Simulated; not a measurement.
# Two structures, one formula

Two relaxed structures of C2H5NSi, closed shell (PBE0-D4/def2-TZVP; forces vanish, vibrations not checked).

A:

```
atom    x (Å)    y (Å)    z (Å)
  C1  -0.3373   1.2967  -1.6173
  C2   0.1181   0.7668  -0.6382
  N3   0.5851   0.1326   0.4422
 Si4  -0.0424  -1.3924   1.0008
  H5  -0.7315   1.7742  -2.4808
  H6   1.3366   0.5906   0.9338
  H7   0.1209  -2.4414  -0.0358
  H8  -1.4817  -1.2778   1.3428
  H9   0.7572  -1.7195   2.2068
```

B:

```xyz
9
angstrom
C -0.1063 1.8091 -1.2271
C 0.2939 0.7114 -0.6364
N 0.7127 -0.2953 -0.1183
Si 0.0343 -1.4410 1.0004
H -0.6006 1.7585 -2.1871
H 0.0562 2.7683 -0.7560
H 0.0580 -2.7659 0.3384
H -1.3571 -1.0898 1.3902
H 0.9089 -1.4553 2.1958
```

Program: an electronic-structure code. Basis: def2-TZVPP. Cores are frozen in the correlated methods. B3LYP uses VWN-RPA correlation.

(1) Which structure is lower at CCSD(T), and by how much? (An estimate is asked for; the value comes from the calculation.)

T1 diagnostic: at most 0.014.

Answers

(1) By the calculation: B, by 0.732 eV (electronic energy, against the other). By their contacts, A is C₂H₅NSi (C#CN[SiH3]) and B is C₂H₅NSi (C=C=N[SiH3]).

All methods give the same order:

```json
{"method": "PBE-D4", "E(B) − E(A) (eV)": "-0.910"}
{"method": "r2SCAN-D4", "E(B) − E(A) (eV)": "-0.933"}
{"method": "PBE0-D4", "E(B) − E(A) (eV)": "-0.842"}
{"method": "B3LYP-D4", "E(B) − E(A) (eV)": "-0.858"}
{"method": "wB97M-V", "E(B) − E(A) (eV)": "-0.776"}
{"method": "HF", "E(B) − E(A) (eV)": "-0.769"}
{"method": "MP2", "E(B) − E(A) (eV)": "-0.682"}
{"method": "CCSD", "E(B) − E(A) (eV)": "-0.705"}
{"method": "CCSD(T)", "E(B) − E(A) (eV)": "-0.732"}
```

For scale, one of the runs: CCSD(T)/def2-TZVPP, 205 basis functions, launched by `dft run in.yaml --threads 2 --pin off --events-out ev --progress --plain --max-ram 4352MiB`. Hardware: 2 CPU threads of an Arm Neoverse V1, shared host. Wall time 72 s; peak host memory 2.6 GiB.
